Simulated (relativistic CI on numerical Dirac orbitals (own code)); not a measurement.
**What each ingredient does to the levels of Cm72+**

Base calculation: Dirac-Coulomb-Breit CI, separate exchange-only KLI orbitals for each configuration, model QED (radiative potential, 1s self-energy scaled to tabulated hydrogen-like ionisation energies), unscaled Slater integrals.

Configuration list (outside the closed core [Ne]): 3s2 3p6 3d6, 3s2 3p5 3d7, 3s2 3p4 3d8, 3s 3p6 3d7, 3p6 3d8, 3s 3p5 3d8, 3s2 3p6 3d5 4s, 3s2 3p6 3d5 4p, 3s2 3p4 3d7 4s, 3s2 3p6 3d5 4d, 3s2 3p5 3d6 4s, 3s2 3p4 3d7 4p, 3s2 3p6 3d5 4f, 3s2 3p4 3d7 4d, 3s2 3p5 3d6 4p, 3s 3p5 3d7 4s, 3s2 3p6 3d4 4s2, 3s2 3p5 3d6 4d, 3s 3p6 3d6 4s, 3s2 3p6 3d5 5s, 3p6 3d7 4s, 3s2 3p5 3d5 4s2, 3p6 3d7 4d, 3s 3p6 3d5 4s2. Levels of other configurations are missing.

Variants: (1) QED terms removed; (2) one mean potential for all configurations. Shifts of the energy above 3s2 3p6 3d6 3F_4, in eV, for the lowest level and the first level of each name with at least 55 % of one term (blank where a level changes its place among those of its configuration and J or its character, or is not in the variant):

```
            Level     Base    Δ(1)    Δ(2)
 3s2 3p6 3d6 3F_4    0.000   0.000   0.000
 3s2 3p6 3d6 3P_0   41.460  +0.002  -0.008
 3s2 3p6 3d6 3H_6  240.798  -0.547  +0.017
 3s2 3p6 3d6 3G_5  241.670  -0.546  +0.015
 3s2 3p6 3d6 3P_1  278.305  -0.541  +0.006
 3s2 3p6 3d6 3F_3  278.506  -0.540  +0.007
 3s2 3p6 3d6 5D_2  469.790  -1.090  +0.028
 3s2 3p6 3d6 5D_0  473.340  -1.088  +0.027
 3s2 3p6 3d6 3H_5  481.723  -1.091  +0.030
 3s2 3p6 3d6 1I_6  484.929  -1.092  +0.031
 3s2 3p6 3d6 1S_0  574.985  -1.076  +0.011
3s2 3p5 3d7 5G°_6  691.040  +2.253  -0.444
3s2 3p5 3d7 3P°_0  707.566  +2.263  -0.445
3s2 3p5 3d7 3F°_4  729.908  +2.257  -0.444
3s2 3p5 3d7 5G°_5  931.880  +1.714  -0.443
3s2 3p5 3d7 3I°_7  956.788  +1.718  -0.443
```

At this charge energies of transitions that change n are usually good to better than 1 %, and those within a shell (Δn = 0) to a few per cent.

Ionisation energy from the two ground configurations alone: base 9003.47 eV. The NIST ASD value (theoretical) is 9000 eV.

LS names give the leading component of a level, which can be under half, so a name can repeat, a term be missing and a line seem to break the LS rules.

Run times: 3 timed runs behind this took 20 to 25 s of wall time each, on one thread (processor not recorded).
